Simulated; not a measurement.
**Molecular dynamics of GeH₄NO, charge -1**

input.yaml

```yaml
crystal:
  periodic: [false, false, false]
  atoms:
    - { symbol: "N", position_ang: [-0.958933, 0.526709, -0.524099] }
    - { symbol: Ge, position_ang: [0.602425, -0.155399, 0.38487] }
    - { symbol: O, position_ang: [0.954892, -1.786779, 0.138051] }
    - { symbol: H, position_ang: [-1.731173, -0.092313, -0.250689] }
    - { symbol: H, position_ang: [-0.822695, 0.300329, -1.516314] }
    - { symbol: H, position_ang: [0.269396, 0.299943, 1.878376] }
    - { symbol: H, position_ang: [1.686078, 0.90751, -0.110194] }
total_charge: -1
basis:
  gaussian: { orbitals: def2-SVP }
hamiltonian:
  xc: b3lyp
  dispersion: d4
md:
  timestep: 0.5
  n_steps: 150
  ensemble: nvt_langevin
  temperature: 400.0
  initial_velocities: maxwell_boltzmann
  seed: 858349
  friction: 0.05
```

Run as:

```bash
$ dft run input.yaml --threads 1 --pin off --max-ram 2048MiB --backend cpu --events-out ev --progress --plain --runs-dir out
```

It starts from a relaxed structure.

Output, in part (step lines, the closing report, with atoms numbered from 0; the dipole of an ion depends on the origin):

```
md step     0: t =     0.00 fs  T =   342.9 K  F+E_penalty+E_count = -60112.53470157 eV  E_kin = 0.310224 eV  (25 SCF iters)
[... lines left out ...]
Total energy: -60112.36710595 eV, -2209.0887455177 hartree
Atom 0 at    -0.975907     0.490540    -0.373072 Å, force    -0.497995     0.507654     2.674790 eV/Å
Atom 1 at     0.676088    -0.181789     0.333137 Å, force    -0.017331     0.229554     0.653472 eV/Å
Atom 2 at     0.846618    -1.818995     0.002597 Å, force     0.284689    -0.319973    -0.072347 eV/Å
Atom 3 at    -1.687669    -0.204802    -0.087766 Å, force     0.337619     0.238422    -0.245871 eV/Å
Atom 4 at    -0.820104     0.322457    -1.317747 Å, force     0.034249    -0.455168    -2.659554 eV/Å
Atom 5 at     0.692703     0.306458     1.853717 Å, force    -0.257275    -0.188603     0.142659 eV/Å
Atom 6 at     1.729504     0.900630    -0.145529 Å, force     0.116044    -0.011887    -0.493148 eV/Å
Dipole moment:    -0.245245     0.316132    -0.120296 e Å
```

The steps, from the saved trajectory:

```json
{"time (fs)": "0", "T (K)": "343", "potential energy less start (eV)": "0.000"}
{"time (fs)": "2.5", "T (K)": "338", "potential energy less start (eV)": "0.070"}
{"time (fs)": "5", "T (K)": "356", "potential energy less start (eV)": "0.043"}
{"time (fs)": "7.5", "T (K)": "294", "potential energy less start (eV)": "0.135"}
{"time (fs)": "10", "T (K)": "239", "potential energy less start (eV)": "0.125"}
{"time (fs)": "12.5", "T (K)": "219", "potential energy less start (eV)": "0.194"}
{"time (fs)": "15", "T (K)": "215", "potential energy less start (eV)": "0.180"}
{"time (fs)": "17.5", "T (K)": "192", "potential energy less start (eV)": "0.184"}
{"time (fs)": "20", "T (K)": "264", "potential energy less start (eV)": "0.137"}
{"time (fs)": "22.5", "T (K)": "167", "potential energy less start (eV)": "0.224"}
{"time (fs)": "25", "T (K)": "380", "potential energy less start (eV)": "0.099"}
{"time (fs)": "27.5", "T (K)": "314", "potential energy less start (eV)": "0.191"}
{"time (fs)": "30", "T (K)": "339", "potential energy less start (eV)": "0.063"}
{"time (fs)": "32.5", "T (K)": "200", "potential energy less start (eV)": "0.253"}
{"time (fs)": "35", "T (K)": "333", "potential energy less start (eV)": "0.103"}
{"time (fs)": "37.5", "T (K)": "103", "potential energy less start (eV)": "0.224"}
{"time (fs)": "40", "T (K)": "222", "potential energy less start (eV)": "0.115"}
{"time (fs)": "42.5", "T (K)": "185", "potential energy less start (eV)": "0.195"}
{"time (fs)": "45", "T (K)": "362", "potential energy less start (eV)": "0.088"}
{"time (fs)": "47.5", "T (K)": "281", "potential energy less start (eV)": "0.177"}
{"time (fs)": "50", "T (K)": "302", "potential energy less start (eV)": "0.158"}
{"time (fs)": "52.5", "T (K)": "286", "potential energy less start (eV)": "0.188"}
{"time (fs)": "55", "T (K)": "302", "potential energy less start (eV)": "0.187"}
{"time (fs)": "57.5", "T (K)": "346", "potential energy less start (eV)": "0.122"}
{"time (fs)": "60", "T (K)": "258", "potential energy less start (eV)": "0.141"}
{"time (fs)": "62.5", "T (K)": "451", "potential energy less start (eV)": "0.099"}
{"time (fs)": "65", "T (K)": "451", "potential energy less start (eV)": "0.093"}
{"time (fs)": "67.5", "T (K)": "345", "potential energy less start (eV)": "0.115"}
{"time (fs)": "70", "T (K)": "335", "potential energy less start (eV)": "0.225"}
{"time (fs)": "72.5", "T (K)": "304", "potential energy less start (eV)": "0.146"}
{"time (fs)": "75", "T (K)": "283", "potential energy less start (eV)": "0.168"}
```

All steps were run. The mean temperature of the second half is 22 % below the set value. A run of 0.075 ps of so small a system gives no equilibrium averages. Limits of this set-up: an anion without diffuse functions.

The same pairs are bonded in the first frame and the last. Pairs count as bonded within 1.25 times the sum of covalent radii (0.12 Å more for H–H).

Last frame:

```xyz
7
Properties=species:S:1:pos:R:3
N -0.976 0.490 -0.373
Ge 0.676 -0.182 0.333
O 0.847 -1.819 0.003
H -1.688 -0.205 -0.088
H -0.820 0.323 -1.318
H 0.693 0.306 1.854
H 1.730 0.901 -0.145
```

Run time: 12 min on 1 thread of Arm Neoverse N1, on a shared host, peak memory 0.17 GiB.
